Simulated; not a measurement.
Problem. These are the eigenvalues of the occupied orbitals of an atom or ion with whole-number occupations (Ry). All-electron calculation, scalar-relativistic Kohn-Sham, PBE, spin-unpolarised, spherical densities, finite nucleus; Fermi nuclear charge, rms radius of each element as measured or else 0.836 A^(1/3) + 0.57 fm. Program: a radial shooting solver on a logarithmic mesh with Libxc functionals.

| orbital | eigenvalue |
|---|---|
| 1s | -7244.127 |
| 2s | -1319.846 |
| 2p | -1119.779 |
| 3s | -324.2322 |
| 3p | -267.6282 |
| 3d | -213.2635 |
| 4s | -77.82132 |
| 4p | -59.27907 |
| 4d | -38.86742 |
| 4f | -16.62131 |
| 5s | -15.49676 |
| 5p | -10.08443 |
| 5d | -4.08999 |
| 6s | -2.25994 |
| 6p | -1.17222 |

Which element is it, and in what charge state? The configuration may be excited.

Solution. Z = 86, radon, charge +1: Rn+ in [Hg] 6p5. The list shows which subshells hold electrons but not how many an open one holds; the 1s level, -3622.1 hartree, gives Z - s = 85.1 by -(Z - s)^2/2, which with screening and relativity narrows Z to a few neighbours, and the depths of the outer levels then fix element, charge and occupations together.

Cost: the run behind this took 0.2 s of wall time on one thread (processor not recorded).
